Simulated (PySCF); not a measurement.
sodium chloride (ClNa), singlet, geometry from GFN2-xTB (such geometries of metal compounds can be far from the true shape).

Input for PySCF:
```python
from pyscf import gto, scf, dft

mol = gto.M(
    atom='''
Na   -0.000000   -0.000000   -1.363281
Cl    0.000000    0.000000    0.882123
''',
    basis='6-31g*',
    charge=0,
    spin=0,
    verbose=4,
)

mf = dft.RKS(mol)
mf.xc = 'blyp'
mf.kernel()
```

What is the computed HOMO energy (PySCF with BLYP/6-31G*)?

-5.09 eV

What is the computed dipole moment (BLYP/6-31G*)?

7.82 D

What is the computed number of basis functions (BLYP/6-31G*)?

36

What HOMO-LUMO gap does BLYP/6-31G* give?

2.80 eV
